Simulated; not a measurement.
The same substitution along the group B, Al, Ga, In.

Gas-phase electronic energies from the program, PBE0-D4/def2-TZVP geometries. CCSD(T)/CBS adds triple-zeta CCSD(T) − MP2 to the extrapolated MP2 energy (def2 sets, frozen cores). This one scheme is used for every species. DFT in def2-TZVPP. Elements past krypton have def2 core potentials. For Ga, In outer-core shells are correlated without core-valence functions, which leaves a few kJ/mol of doubt a bond. Scalar relativity is left out up to krypton. Each species was taken in one conformer, which may not be the lowest.

```tsv
reaction	r2SCAN-D4 (eV)	ωB97X-V (eV)
`C#CB(F)F` + `CCO` → `C#COCC` + `FBF`	1.14	1.10
`C#[C][Al]([F])[F]` + `CCO` → `C#COCC` + `[F][AlH][F]`	1.32	1.28
`C#[C][Ga]([F])[F]` + `CCO` → `C#COCC` + `[F][GaH][F]`	0.94	0.97
`C#[C][In]([F])[F]` + `CCO` → `C#COCC` + `[F][InH][F]`	0.75	0.82
```

Question: Give the CCSD(T)/CBS values in the same order. (Estimate.)

Answer: The calculation gave: 1.23, 1.46, 1.16, 1.02 eV.

Largest T1 diagnostic: 0.017, for `[F][InH][F]`.

Wall-clock times of runs on species here: PBE0-D4/def2-TZVP vibrational analysis (9 runs), 9 to 80 s each. They ran on 2 to 4 threads of Arm Neoverse V1 or Arm Neoverse V2 (where recorded). Some shared hosts; development build.
